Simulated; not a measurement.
Program: an electronic-structure code.

input.yaml

```yaml
accuracy: low
crystal:
  lattice:
    - [6.534335, 0.0, 0.0]
    - [0.0, 6.534335, 0.0]
    - [0.0, 0.0, 6.534335]
  atoms:
    - { symbol: O, position: [-0.06805077, 0.22798132, 1.21311241] }
    - { symbol: H, position: [0.02458939, 0.32263378, 1.13008928] }
    - { symbol: H, position: [-0.08468863, 0.11085141, 1.1346119] }
    - { symbol: O, position: [0.6466279, 0.80789871, 0.69508843] }
    - { symbol: H, position: [0.63212178, 0.95140875, 0.66008726] }
    - { symbol: H, position: [0.75780229, 0.73918678, 0.6189045] }
    - { symbol: O, position: [0.92783493, 0.51785188, 0.5818135] }
    - { symbol: H, position: [1.0545194, 0.58671159, 0.54997934] }
    - { symbol: H, position: [0.90529459, 0.4031335, 0.49037408] }
    - { symbol: O, position: [0.3464203, 0.6484961, 0.41958955] }
    - { symbol: H, position: [0.4565208, 0.69239084, 0.51161858] }
    - { symbol: H, position: [0.41041779, 0.54978811, 0.31764695] }
    - { symbol: O, position: [0.78072171, 0.86703612, 0.12090469] }
    - { symbol: H, position: [0.68121158, 0.83617356, 0.22191439] }
    - { symbol: H, position: [0.71261774, 0.82920795, -0.0048422] }
    - { symbol: O, position: [0.57526957, 0.42079358, 0.12151071] }
    - { symbol: H, position: [0.53271762, 0.36828726, -0.01321832] }
    - { symbol: H, position: [0.70273963, 0.35251962, 0.14703588] }
    - { symbol: O, position: [0.45467023, 0.24113198, 0.70581377] }
    - { symbol: H, position: [0.44610023, 0.3550359, 0.60053946] }
    - { symbol: H, position: [0.36776264, 0.14093115, 0.62538087] }
    - { symbol: O, position: [0.17882443, 1.01634178, 0.50377497] }
    - { symbol: H, position: [0.08940664, 1.08575173, 0.40623942] }
    - { symbol: H, position: [0.22768419, 0.90210781, 0.42794272] }
    - { symbol: "N", position: [0.11118834, 0.5342049, 0.99972013] }
    - { symbol: H, position: [0.26183721, 0.55106246, 0.96595643] }
    - { symbol: H, position: [0.0439566, 0.50851762, 0.86388248] }
    - { symbol: H, position: [0.06283779, 0.66397148, 1.07374635] }
basis:
  ecutwfc: 420.0
kpoints:
  mp_grid: { grid: [1, 1, 1] }
hamiltonian:
  xc: pbe
scf:
  occupations: { method: fermi_dirac, width: 0.05 }
  lower_state_search: "off"
  max_iter: 79
md:
  timestep: 0.5
  n_steps: 25
  ensemble: nvt_langevin
  temperature: 250.0
  initial_velocities: maxwell_boltzmann
  seed: 301607
  friction: 0.02
  masses: [{ species: O, mass: 0.0 }]
```

Run as:

```bash
$ dft run input.yaml --threads 1 --pin off --max-ram 3072MiB --backend cpu --events-out ev --progress --plain --runs-dir out
```

Task: What does the program answer?

Result: The program refused the input.

```
Error: invalid value for `md.masses[].mass`: must be finite and > 0; got 0 u
```

The PBE dynamics run behind this (28 atoms in its input) lasted 0.02 s of wall time on one thread of Arm Neoverse V2. The host was shared, so the time is rough. The program was a development build.
